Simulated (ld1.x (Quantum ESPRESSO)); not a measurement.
**Scattering properties, PAW potential for Dy (Z = 66)**

```json
{"Element": "dysprosium (Dy)", "Generator": "ld1.x (Quantum ESPRESSO) 7.5", "Type": "PAW", "Functional": "PBE", "Relativity": "fully relativistic", "Frozen core": "[Kr] 4d10", "Valence charge": "20", "Reference configuration": "4f10 5s2 5p6 5d0 6s1 6p0 (charge +1)", "Partial waves": "5s (bound): rcut 1.65, rcutus 2.20 bohr; 6s (bound): rcut 1.65, rcutus 2.20 bohr; 5p (bound): rcut 2.00, rcutus 2.25 bohr; 6p (bound, empty): rcut 2.00, rcutus 2.25 bohr; 5d (bound, empty): rcut 3.10, rcutus 3.95 bohr; 5d channel at -0.2 Ry: rcut 3.10, rcutus 3.95 bohr; 4f (bound): rcut 1.20, rcutus 1.50 bohr; 4f channel at 0.55 Ry: rcut 1.20, rcutus 1.50 bohr", "Local potential": "all-electron potential smoothed inside 2.70 bohr (lloc = -2)", "Core correction": "a·sin(br)/r model core, default radius (ld1.x builds one for every PAW set, though the input has nlcc=.false.)", "Augmentation charge": "PSQ, inside the norm-conserving radii"}
```

Open shells are filled in proportion to 2j + 1 (rel_dist='average').

The phase is arctan(r·u′/u) with u = r·R(r), unwrapped; energies in Ry, scanned from -6 to 5 Ry. A pole is an energy at which the radial function vanishes at the test radius. The pseudo phase is shifted by a multiple of π to meet the all-electron one at the reference energy, and phase errors are pseudo minus all-electron; the curves can meet again beyond the range given. Levels narrower than the energy grid can be missing from the lists of poles.

| channel | radius (bohr) | reference energy (Ry) | poles, all-electron | poles, pseudo | unbroken range about the reference energy with phases within 0.05 rad | phase error 1 Ry above the reference energy (rad) |
| --- | --- | --- | --- | --- | --- | --- |
| s | 4.28 | -0.65 | -0.16, 2.97 | -0.16, 2.97 | below 4.8 | +0.000 |
| p3/2 | 4.28 | -0.39 | -2.23, 0.54, 3.93 | -2.23, 0.54, 3.92 | the whole range | -0.000 |
| d3/2 | 4.28 | -0.52 | -0.37, 1.76 | -0.37, 1.58 | below 0.4 | -0.068 |
| d5/2 | 4.28 | -0.50 | -0.34, 1.81 | -0.34, 1.69 | below 0.5 | -0.039 |
| f5/2 | 4.28 | -0.74 | 1.23, 3.84 | 1.23, 3.94 | below 2.2 | +0.000 |
| f7/2 | 4.28 | -0.67 | 1.24, 3.86 | 1.24, 3.96 | below 2.2 | +0.000 |

The ghost test of this file was not conclusive.

Phases in the f7/2 channel:

```tsv
E (Ry)	all-electron	pseudo
-6.00	1.475	1.475
-5.74	1.473	1.473
-5.48	1.471	1.471
-5.22	1.468	1.468
-4.96	1.466	1.466
-4.70	1.463	1.463
-4.44	1.460	1.460
-4.18	1.456	1.456
-3.92	1.452	1.452
-3.66	1.448	1.448
-3.40	1.444	1.444
-3.14	1.438	1.438
-2.88	1.433	1.433
-2.62	1.426	1.426
-2.36	1.418	1.418
-2.10	1.409	1.409
-1.84	1.398	1.398
-1.58	1.384	1.384
-1.32	1.367	1.367
-1.06	1.343	1.343
-0.80	1.305	1.305
-0.54	1.282	1.282
-0.28	1.196	1.196
-0.02	1.026	1.026
0.24	0.471	0.472
0.50	-0.847	-0.847
0.76	-1.329	-1.329
1.02	-1.493	-1.492
1.28	-1.584	-1.584
1.54	-1.659	-1.658
1.80	-1.749	-1.746
2.06	-1.920	-1.909
2.32	-2.618	-2.528
2.58	-4.150	-4.088
2.84	-4.478	-4.457
3.10	-4.586	-4.574
3.36	-4.644	-4.634
3.62	-4.684	-4.674
3.88	-4.715	-4.704
4.14	-4.744	-4.731
4.40	-4.774	-4.757
4.66	-4.811	-4.786
4.92	-4.866	-4.821
```

The run behind this took 3.3 s (wall time) on one thread (processor not recorded).
